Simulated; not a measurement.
Reaction (redistribution): `[SiH3]N[SiH2][SeH]` + `C=N[SiH2]Br` → `C=N[SiH2]N[SiH3]` + `[SeH][SiH2]Br`

Computed with an electronic-structure code on PBE0-D4/def2-TZVP structures; ΔE is electronic, products minus reactants. CCSD(T)/CBS adds triple-zeta CCSD(T) − MP2 to the extrapolated MP2 energy (def2 sets, frozen cores). DFT in def2-TZVPP. B3LYP here is the variant with VWN-RPA as its local correlation; programs differ in this. For Br, Se outer-core shells are correlated without core-valence functions, which leaves a few kJ/mol of doubt a bond. Scalar relativity is left out up to krypton. Each species was taken in one conformer, which may not be the lowest.

`[SiH3]N[SiH2][SeH]`:

Cartesian coordinates in Å:
```
Si -0.211 -1.464 0.923
N -0.628 -0.407 -0.384
Si 0.380 0.788 -1.095
Se 1.209 2.313 0.388
H -0.688 -0.974 2.245
H -0.807 -2.807 0.692
H 1.270 -1.558 0.946
H -1.601 -0.369 -0.654
H -0.422 1.455 -2.150
H 1.622 0.201 -1.654
H -0.123 2.822 0.743
```

`C=N[SiH2]Br`:

Cartesian coordinates in Å:
```
C 1.520 0.262 -0.095
N 0.620 -0.387 0.501
Si -1.046 -0.338 0.020
Br -2.206 0.594 1.658
H 1.343 0.918 -0.962
H 2.560 0.195 0.243
H -1.264 0.478 -1.206
H -1.528 -1.723 -0.159
```

`C=N[SiH2]N[SiH3]`:

Cartesian coordinates in Å:
```
C -1.136 -0.856 -2.198
N 0.022 -0.633 -1.763
Si 0.524 -1.012 -0.135
N 1.090 0.380 0.694
Si 0.164 1.496 1.632
H -1.945 -1.309 -1.600
H -1.404 -0.599 -3.230
H -0.617 -1.577 0.642
H 1.633 -1.990 -0.266
H 2.041 0.651 0.489
H 0.076 2.837 0.992
H -1.200 0.925 1.759
H 0.753 1.688 2.985
```

`[SeH][SiH2]Br`:

```xyz
6

Se   -0.799   -1.572   -0.465
Si   -0.091    0.538   -0.055
Br    2.042    0.870   -0.579
H     0.000   -2.124    0.637
H    -0.231    0.878    1.377
H    -0.921    1.409   -0.915
```

| level | ΔE (kJ/mol) |
| --- | --- |
| B2PLYP | -1.5 |
| B3LYP | -2.4 |
| HF/def2-QZVPP | -0.4 |
| MP2/def2-QZVPP | -0.1 |

(1) What does CCSD(T)/CBS give? (An estimate is asked.)

Largest T1 diagnostic among the species: 0.012.

## Answers

(1) Computed: -0.6 kJ/mol. The listed levels differ from it by -0.9, -1.8, 0.2, 0.5 kJ/mol.

CCSD(T)/CBS has its own doubt, a few kJ/mol and more with outer-core shells, so smaller differences from it don't rank the levels.

Wall times of runs on species here (6 to 13 atoms): PBE0-D4/def2-TZVPP single point (4 runs), 1.9 to 4.4 s each; MP2/def2-QZVPP single point (4 runs), 11 to 33 s each; PBE0-D4/def2-TZVP relaxation (4 runs), 18 to 82 s each; PBE0-D4/def2-TZVP vibrational analysis (3 runs), 72 s to 3.5 min each; CCSD(T)/def2-TZVPP single point (4 runs), 58 s to 3.5 min each. They ran on 2 to 4 threads of various Arm Neoverse and Intel Xeon processors. The hosts were shared, so the times are rough. The program was a development build.
